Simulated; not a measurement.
C2H6F2Ge (`[CH3][GeH]([F])[CH2]F`). Total charge 0; spin multiplicity 1. The structure was optimised at the PBE0-D4/def2-TZVP level. It is one conformer, not always the lowest.

```xyz
11

C     1.193   -1.114   -0.295
Ge    0.153    0.498   -0.538
F    -0.723    0.312   -2.040
C    -1.219    0.731    0.856
F    -1.675   -0.503    1.292
H     1.822   -1.030    0.593
H     0.519   -1.962   -0.169
H     1.828   -1.284   -1.164
H     0.981    1.786   -0.711
H    -2.067    1.295    0.458
H    -0.812    1.272    1.716
```

Task: What is the dipole moment at B3LYP/def2-TZVPP? (Best estimate.)

Result: the program gave: 2.57 D, with components (1.79, 0.96, 1.58) D in this frame, pointing from negative to positive charge.

Task: And with PBE, r2SCAN, ωB97M-V? (Estimate.)

Result: The calculation gave: PBE 2.40 D, r2SCAN 2.50 D, ωB97M-V 2.57 D.

Task: Give the Mulliken charges with B3LYP, r2SCAN, ωB97M-V in def2-TZVPP. (An estimate is asked.)

Result: The calculation gave: 
```json
{"atom": "C1", "B3LYP": "-0.39", "r2SCAN": "-0.30", "ωB97M-V": "-0.45"}
{"atom": "Ge2", "B3LYP": "0.57", "r2SCAN": "0.54", "ωB97M-V": "0.53"}
{"atom": "F3", "B3LYP": "-0.41", "r2SCAN": "-0.40", "ωB97M-V": "-0.40"}
{"atom": "C4", "B3LYP": "-0.05", "r2SCAN": "0.02", "ωB97M-V": "-0.10"}
{"atom": "F5", "B3LYP": "-0.25", "r2SCAN": "-0.24", "ωB97M-V": "-0.23"}
{"atom": "H6", "B3LYP": "0.11", "r2SCAN": "0.08", "ωB97M-V": "0.13"}
{"atom": "H7", "B3LYP": "0.13", "r2SCAN": "0.10", "ωB97M-V": "0.14"}
{"atom": "H8", "B3LYP": "0.12", "r2SCAN": "0.09", "ωB97M-V": "0.14"}
{"atom": "H9", "B3LYP": "-0.04", "r2SCAN": "-0.04", "ωB97M-V": "0.00"}
{"atom": "H10", "B3LYP": "0.11", "r2SCAN": "0.08", "ωB97M-V": "0.13"}
{"atom": "H11", "B3LYP": "0.10", "r2SCAN": "0.07", "ωB97M-V": "0.12"}
```

B3LYP here is the variant with VWN-RPA as its local correlation; programs differ in this.

Wall-clock times of runs on this molecule (11 atoms): PBE0-D4/def2-TZVPP single point, 4.2 s; wB97M-V/def2-TZVPP single point, 15 s; PBE0-D4/def2-TZVP relaxation, 51 s. They ran on 4 threads of Arm Neoverse V1. The hosts were shared with other jobs. The program was a development build.
